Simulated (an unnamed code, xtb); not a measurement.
**Two isomers of C2H13NSi3**

We compare X, `C[SiH2]N([SiH3])[SiH2]C`, a singlet, with Y, `C[SiH](C)N([SiH3])[SiH3]`, a singlet. Both are isolated molecules in the gas phase, relaxed with B3LYP/def2-SVP; each stands in its lowest conformer found.

Question: Which of the two would you expect CCSD(T)/def2-SVP + ΔMP2/def2-TZVPP electronic energies to favour?

Answer: Structure X; the calculation gives E(Y) − E(X) = +1.08 kcal/mol.

The same difference at several levels:

```csv
level,geometry,E(Y) − E(X) (kcal/mol),departure from the last row (kcal/mol),"job, with rough time for the two"
B3LYP/def2-SVP,B3LYP/def2-SVP,+1.68,+0.60,"optimisation, 75 s"
HF/def2-SVP,B3LYP/def2-SVP,+2.16,+1.08,part of the CCSD(T) run
MP2/def2-SVP,B3LYP/def2-SVP,+1.02,−0.05,part of the CCSD(T) run
CCSD(T)/def2-SVP,B3LYP/def2-SVP,+1.05,−0.03,single point
CCSD(T)/def2-SVP + ΔMP2/def2-TZVPP,B3LYP/def2-SVP,+1.08,,"single point, 93 s"
```

As drawn, both hold the same kinds of bond in the same numbers.

The levels shown agree on the order. The largest departure from CCSD(T)/def2-SVP + ΔMP2/def2-TZVPP is that of HF/def2-SVP, 1.08 kcal/mol. A small imaginary or near-zero mode remains, so no thermal terms are given. Levels run at GFN2-xTB geometries aren't shown. The last row adds to CCSD(T) the change of the MP2 difference between the two basis sets, here +0.03 kcal/mol.

The correlated steps freeze 18 core orbitals. Programs: unnamed code, xtb 6.7.1; the last row on 4 threads of Arm Neoverse V1 on a shared host.

Wall times with 19 atoms in the input: unnamed code (10 runs), 0.24 to 54 s each. They ran on 4 threads of Arm Neoverse V1. The times give a sense of scale. The machines were shared, and the unnamed code was a development build.
